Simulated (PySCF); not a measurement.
Compound: C8H11Cl.
Geometry (PBE0-D3(BJ)/def2-SVP, Å), atoms numbered from 1 in this order:
```
atom  x, y, z in Å
Cl1    1.2416    2.3403    1.9797
C2     0.9544    1.9569    0.2998
C3    -0.1827    2.2463   -0.2823
C4    -1.3185    2.0400   -0.9044
C5    -1.9879    0.6944   -0.7654
C6    -1.1226   -0.3690   -0.0895
C7     0.1652   -0.7676   -0.8492
C8     1.5149   -0.4098   -0.2094
C9     1.9567    1.0516   -0.3579
H10   -1.7797    2.7950   -1.5524
H11   -2.9413    0.8066   -0.2180
H12   -2.2716    0.3571   -1.7796
H13   -1.7514   -1.2633    0.0444
H14   -0.8683   -0.0308    0.9289
H15    0.1582   -1.8613   -0.9809
H16    0.1345   -0.3543   -1.8734
H17    2.2963   -1.0452   -0.6591
H18    1.4929   -0.6683    0.8636
H19    2.9542    1.1997    0.0829
H20    2.0232    1.3116   -1.4259
```

Theory: PBE0-D3(BJ)/def2-SVP geometry optimisation, gas phase in PySCF.

Masses are those of the commonest isotopes; rigid-rotor values at the optimised geometry. The values belong to one conformer with, in the numbering `[Cl:1][C:2]1=[C:3]=[CH:4][CH2:5][CH2:6][CH2:7][CH2:8][CH2:9]1`, C3–C4–C5–C6 -10°, C4–C5–C6–C7 -64°, C5–C6–C7–C8 113°, C6–C7–C8–C9 -78°.

(1) Give the principal moments of inertia and the rotational constants in cm⁻¹.

(2) Classify the top.

(3) Is it planar, by Δ = Ic − Ia − Ib?

(4) Give the other two planar moments, Paa and Pbb, and the rms extents of the mass along the axes.

(5) Which types of transition are allowed, and where do some lines up to J = 4 fall?

(6) Estimate the classical rotational partition function at 100 K, 200 K and 500 K.

Results:

(1) Ia = 260.57, Ib = 449.58, Ic = 576.12 u·Å²; 505379 MHz·u·Å²/I gives 1940, 1124 and 877.2 MHz, that is A = 0.06470, B = 0.03750, C = 0.02926 cm⁻¹.

(2) An asymmetric top. Ray's parameter κ = (2B − A − C)/(A − C) = -0.535; −1 is the prolate and +1 the oblate limit.

(3) Not planar: Δ = Ic − Ia − Ib = -134.03 u·Å². For a rigid frame Δ = −2 Σ m c², so Σ m c² = 67.01 u·Å² lies off the ab plane: 16.13 from hydrogen and 50.89 from heavier atoms. The atom farthest from that plane is 1.99 Å away.

(4) Paa = Σ m a² = (Ib + Ic − Ia)/2 = 382.57 and Pbb = Σ m b² = (Ia + Ic − Ib)/2 = 193.55 u·Å². With the mass M = 142.05 u, the rms extents √(P/M) along a, b and c are 1.64, 1.17, 0.69 Å.

(5) The dipole components are |μa| = 2.06 D, |μb| = 0.84 D, |μc| = 0.33 D. The squared components, which scale the intensities, stand as 1.00 : 0.17 : 0.03 (a : b : c). Some lines, for components of 0.1 D or more:

| type | branch | J(Ka,Kc) | MHz | lower level (cm⁻¹) |
| --- | --- | --- | --- | --- |
| c | Q | 1(1,1) ← 1(0,1) | 815 | 0.067 |
| a | R | 1(0,1) ← 0(0,0) | 2001 | 0.000 |
| b | Q | 4(2,2) ← 4(1,3) | 2323 | 0.735 |
| b | Q | 3(2,2) ← 3(1,3) | 3585 | 0.406 |
| b | Q | 3(3,0) ← 3(2,1) | 4498 | 0.533 |
| a | R | 3(2,1) ← 2(2,0) | 6185 | 0.327 |
| c | R | 2(2,0) ← 1(1,0) | 6744 | 0.102 |
| c | R | 3(1,2) ← 2(0,2) | 7698 | 0.199 |
| b | R | 4(1,4) ← 3(0,3) | 7831 | 0.393 |
| b | R | 3(3,1) ← 2(2,0) | 10678 | 0.327 |
| c | R | 4(2,3) ← 3(1,3) | 11552 | 0.406 |
| b | R | 4(4,1) ← 3(3,0) | 14582 | 0.684 |
| c | R | 4(4,0) ← 3(3,0) | 14582 | 0.684 |
| b | R | 4(4,0) ← 3(3,1) | 14588 | 0.683 |

(6) Point group C1, symmetry number σ = 1; q = (√π/σ)·√((kT/h)³/(ABC)), k/h = 20836.6 MHz/K: 122000 at 100 K, 345000 at 200 K, 1360000 at 500 K.

No PBE0-D3(BJ)/def2-SVP frequencies stand behind this structure, so it isn't proved a minimum. Constants of a rigid frame at the computed geometry: no zero-point averaging, no centrifugal distortion. Quadrupole hyperfine structure (35Cl) is left out.

Hardware: one thread of an Arm Neoverse V2, shared host with 192 logical CPUs at a one-minute load of 32. Cost: 1.9 min wall, 0.92 GiB resident at most. That covers the optimisation of the geometry.
